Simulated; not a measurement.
Results of a calculation; reference values are marked as such.
The einsteinium ion Es+, configuration [Xe] 4f14 5d10 5f11.5 6s1.5 6p6 7s1 (fractional occupations, a model configuration).

Code: a radial shooting solver on a logarithmic mesh with Libxc functionals. Model: non-relativistic Kohn-Sham, PBEsol, spin-unpolarised, spherical densities, point nucleus; relativity is left out, which matters for an element this heavy.

Energy parts (hartree):
part                       energy
total                 -30543.3736
kinetic                30537.1367
electron-nucleus      -72475.8042
Hartree                11881.0704
exchange-correlation    -485.7764

Orbitals (lengths in bohr, moments of r in powers of bohr; r(max) is where P^2 peaks):
orbital  occ.  eigenvalue (hartree)   r(max)
1s          2             -4298.240  0.01014
2s          2             -756.6827  0.05476
2p          6             -734.0065  0.04233
3s          2             -195.2361   0.1473
3p          6             -183.9465   0.1378
3d         10             -162.8308   0.1070
4s          2             -51.06145   0.3183
4p          6             -45.70998   0.3142
4d         10             -35.68776   0.3006
4f         14             -21.68234   0.2512
5s          2             -11.17394   0.6414
5p          6              -9.00416   0.6572
5d         10              -5.15756   0.6952
6s        1.5              -1.62433    1.390
6p          6              -1.04446    1.528
5f       11.5              -0.66570   0.8159
7s          1              -0.28663    3.727

The highest occupied level is 7s at -7.800 eV. Summed over all electrons, <r^2> = 75.40 bohr^2, which gives a Langevin (diamagnetic) susceptibility term of -59.7 x 10^-6 cm^3/mol. The density falls to 0.001 e/bohr^3 at r = 4.63 bohr. The electron density at the nucleus is 7.017e+05 e/bohr^3.

Timing: the run behind this took 0.19 s of wall time on one thread (processor not recorded).
